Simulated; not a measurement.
Coupled-cluster diagnostics for trans-Fe(SiCl3)2(CO)4 (FeSi₂C₄Cl₆O₄).

Geometry of the singlet (PBE-D4/def2-SVP):

Cartesian coordinates in Å:
```
C 0.7708 -0.9809 1.2991
C -0.7802 0.9809 -1.2999
C -1.3549 0.4157 1.1166
C 1.3495 -0.4063 -1.1235
Cl -2.6816 -2.5092 0.4921
Cl -1.8421 -1.8057 -2.6587
Cl 0.2217 -3.5733 -0.7401
Cl 1.8751 1.7767 2.6498
Cl 2.6744 2.5171 -0.5018
Cl -0.2099 3.5724 0.7793
Fe -0.0018 0.0018 -0.0011
O 1.2609 -1.6078 2.1314
O -1.2779 1.6051 -2.1299
O -2.2188 0.6840 1.8292
O 2.2081 -0.6668 -1.8454
Si -1.0813 -1.9378 -0.7197
Si 1.0879 1.9341 0.7227
```

Correlated methods freeze 53 core orbitals; core or outer-core shells of Fe are correlated, in sets that lack core-valence functions.

(1) Estimate the CCSD(T) correlation energy, the shares of MP2 and (T), T1 and the reference's ⟨S²⟩ for: charge 0, singlet, own geometry in def2-SVP; and the rough time on 2 threads of AMD EPYC 7R13 on a shared host and a share (18 GiB) of an NVIDIA H100 80GB HBM3.

## Answers

(1) 
```tsv
state	basis	correlation (eV)	MP2 share (%)	(T) share (%)	T1	⟨S²⟩ (pure)	wall time
charge 0, singlet, own geometry	def2-SVP	-79.943	95.9	4.3	0.039	0.00 (0.00)	17 s
```
Customary marks for T1 are 0.02 (closed shells), 0.045 (open shells) and about 0.05 (3d metals). T1 exceeds 0.02 in 1 of 1 rows and 0.045 in 0; the higher it lies, the less the single-reference result can be trusted.
